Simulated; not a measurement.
All-electron atom: Lr74+ in [Ar] 3d10 4s1. All-electron calculation, scalar-relativistic Kohn-Sham, SCAN, spin-polarised, spherical densities, finite nucleus; open shells are filled with parallel spins first (spin-orbit coupling, left out, can overturn this in heavy ions); meta-GGA in the generalised Kohn-Sham scheme; Fermi nuclear charge, rms radius 5.95 fm (estimated from 0.836 A^(1/3) + 0.57 fm). Program: a radial shooting solver on a logarithmic mesh with Libxc functionals.

Radial electron density D(r) = 4 pi r^2 rho(r):

```
   r/bohr * D(r) (the largest magnitude, 202, reaches the edge; | marks zero)
 0.001237 |             *
 0.001395 |               *
 0.001572 |                 *
 0.001759 |                   *
 0.001983 |                     *
 0.002218 |                        *
 0.002501 |                          *
 0.002797 |                             *
 0.003154 |                               *
 0.003528 |                                  *
 0.003977 |                                    *
 0.004485 |                                      *
 0.005016 |                                       *
 0.005656 |                                        *
 0.006326 |                                         *
 0.007132 |                                         *
 0.007978 |                                        *
 0.008995 |                                       *
  0.01006 |                                      *
  0.01134 |                                    *
  0.01279 |                                   *
  0.01431 |                                  *
  0.01613 |                                   *
  0.01804 |                                    *
  0.02034 |                                       *
  0.02275 |                                           *
  0.02565 |                                               *
  0.02869 |                                                  *
  0.03235 |                                                     *
  0.03648 |                                                      *
   0.0408 |                                                     *
    0.046 |                                                 *
  0.05145 |                                             *
  0.05801 |                                         *
  0.06489 |                                       *
  0.07316 |                                        *
  0.08183 |                                          *
  0.09226 |                                             *
    0.104 |                                               *
   0.1164 |                                             *
   0.1312 |                                       *
   0.1467 |                               *
   0.1654 |                     *
   0.1851 |              *
   0.2086 |        *
   0.2334 |    *
   0.2631 |  *
   0.2967 |*
   0.3318 |*
   0.3741 *
   0.4185 *
   0.4718 *
   0.5278 *
    0.595 *
   0.6656 *
```

D(r) has 3 maxima, at r = 0.00664, 0.0356, 0.103 bohr, and minima at 0.0147, 0.0675 bohr, inside which lie 1.83, 10.89 electrons.

Timing: the run behind this needed 0.26 s (wall time) on one thread (processor not recorded).
